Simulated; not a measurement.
All-electron atom: Pa III in [Rn] 5f2 6d1. Calculated with a radial shooting solver on a logarithmic mesh with Libxc functionals: scalar-relativistic Kohn-Sham, PBEsol, spin-unpolarised, spherical densities, point nucleus.

X-ray form factor f0, the Fourier transform of the density (f0(0) = 89):

sin(theta)/lambda (1/angstrom),f0 (electrons)
0.05,87.883
0.1,84.877
0.15,80.751
0.2,76.243
0.25,71.835
0.3,67.756
0.4,60.715
0.5,54.823
0.6,49.701
0.8,41.271
1,34.869
1.25,28.709
1.5,23.831
2,17.321

Time and hardware: the calculation behind this needed 0.22 s of wall time on one thread (processor not recorded).
